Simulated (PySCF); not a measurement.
A mixed set of molecules. The calculation used TDDFT CAM-B3LYP/def2-SVPD, vertical, gas phase, core orbitals frozen in the response in PySCF 2.14.0, density-fitted response routines. Geometries: GFN2-xTB; one conformer of each isolated species. Triplets are in the Tamm–Dancoff approximation. 'Strongest' means the level of largest summed f among the lowest 8 singlets; it needn't be the same kind of state in each.

Question: Rank by computed energy of the strongest computed level, highest first.
A. `F/C=C\C[Si@@H](F)C(F)F`
B. `N#C[C@@]1(F)CC[C@@H](F)C1`
C. `FC(F)Cn1cccc1`
D. `N#CCP1C=CCC1`
E. `C[SiH2]/C(F)=C/C(F)(F)F`
F. `[Si@@H](CC#N)(N)N[SiH3]`
G. `Fc1cpc([SiH3])o1`

Answer: B (9.38 eV), F (7.81 eV), A (7.33 eV), E (6.93 eV), C (6.19 eV), D (5.55 eV), G (5.00 eV).

```
                   SMILES  strongest (eV)  α (au)  f (strongest)  first f ≥ 0.01 (nm)  HOMO (eV)  S1 mainly
N#C[C@@]1(F)CC[C@@H](F)C1            9.38    70.7           0.03                  133     -10.98  H→L (55%)
     N#CC[Si@H](N)N[SiH3]            7.81    92.4           0.07                  180      -9.00  H→L (76%)
   F/C=C\C[Si@@H](F)C(F)F            7.33    75.2           0.20                  189      -8.85  H→L (83%)
  C[SiH2]/C(F)=C/C(F)(F)F            6.93    79.0           0.50                  179      -9.77  H→L (95%)
            FC(F)Cn1cccc1            6.19    76.5           0.06                  200      -7.69  H→L (80%)
             N#CCP1C=CCC1            5.55    92.1           0.10                  223      -8.11  H→L (92%)
         Fc1cpc([SiH3])o1            5.00    87.2           0.18                  248      -8.20  H→L (95%)
```

H and L stand for HOMO and LUMO.

- `N#C[C@@]1(F)CC[C@@H](F)C1`: Löwdin shares by element: HOMO carbon 38% or more, nitrogen 28% (atoms not listed hold the other 34%); LUMO carbon 35% or more, nitrogen 20%, fluorine 13% or more (atoms not listed hold the other 32%).
- `N#CC[Si@H](N)N[SiH3]`: Löwdin shares by element: HOMO nitrogen 45% or more, silicon 18%, carbon 7% or more (atoms not listed hold the other 30%); LUMO silicon 44%, hydrogen 11% or more, nitrogen 8% or more (atoms not listed hold the other 38%).
- `F/C=C\C[Si@@H](F)C(F)F`: Löwdin shares by element: HOMO carbon 68% or more, fluorine 12% or more (atoms not listed hold the other 20%); LUMO carbon 31% or more, silicon 24% (atoms not listed hold the other 45%).
- `C[SiH2]/C(F)=C/C(F)(F)F`: Löwdin shares by element: HOMO carbon 65% or more, fluorine 12% or more (atoms not listed hold the other 22%); LUMO carbon 57% or more, silicon 10%, fluorine 7% or more (atoms not listed hold the other 27%).
- `FC(F)Cn1cccc1`: Löwdin shares by element: HOMO carbon 83% or more (atoms not listed hold the other 17%); LUMO carbon 29% or more, hydrogen 24% or more (atoms not listed hold the other 47%).
- `N#CCP1C=CCC1`: Löwdin shares by element: HOMO phosphorus 43%, carbon 35% or more (atoms not listed hold the other 22%); LUMO carbon 54% or more, phosphorus 15% (atoms not listed hold the other 31%).
- `Fc1cpc([SiH3])o1`: Löwdin shares by element: HOMO carbon 55%, phosphorus 23% (atoms not listed hold the other 22%); LUMO phosphorus 37%, carbon 35% or more, oxygen 12% (atoms not listed hold the other 16%).

Time and hardware: 7 timed runs behind this (TDDFT CAM-B3LYP/def2-SVPD; inputs of 11 to 16 atoms) took 33 s to 1.9 min of wall time each (median 78 s), on one thread of various Arm Neoverse processors (where recorded). Some hosts were shared with other jobs, which can slow a run.
